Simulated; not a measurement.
All-electron atom: Og in [Rn] 5f14 6d10 7s2 7p6 (a chosen configuration; the ground configuration is not known). All-electron calculation, non-relativistic Kohn-Sham, exchange-only LDA, spin-polarised, spherical densities, point nucleus; relativity is left out, which matters for an element this heavy. Program: a radial shooting solver on a logarithmic mesh with Libxc functionals. Some entries of the table are withheld. Estimate them.

| orbital | occ. | eigenvalue (eV) | <r^2> (bohr^2) |
|---|---|---|---|
| 1s | 2 | -168358.0 | 0.0002187 |
| 2s | 2 | -30741.56 | 0.003298 |
| 2p | 6 | -29984.68 | 0.002406 |
| 3s | 2 | -8453.559 | 0.01916 |
| 3p | 6 | -8061.517 | 0.01727 |
| 3d | 10 | -7325.907 | 0.01279 |
| 4s | 2 | -2477.815 | 0.07931 |
| 4p | 6 | -2281.347 | 0.07775 |
| 4d | 10 | (1) | (2) |
| 4f | 14 | -1386.357 | 0.06093 |
| 5s | 2 | -655.8319 | 0.2913 |
| 5p | 6 | -567.1126 | 0.3031 |
| 5d | 10 | (3) | 0.3309 |
| 5f | 14 | -190.5297 | 0.3992 |
| 6s | 2 | -130.9953 | 1.151 |
| 6p | 6 | -98.3655 | 1.302 |
| 6d | 10 | -43.9210 | 1.811 |
| 7s | 2 | -13.8699 | 6.254 |
| 7p | 6 | -6.3192 | 9.095 |

Answer. 
(1) 4d eigenvalue (eV): -1910.568
(2) 4d <r^2> (bohr^2): 0.07303
(3) 5d eigenvalue (eV): -404.1949

Cost: the run behind this needed 0.37 s of wall time on one thread of Arm Neoverse N1. The host was shared with other jobs.
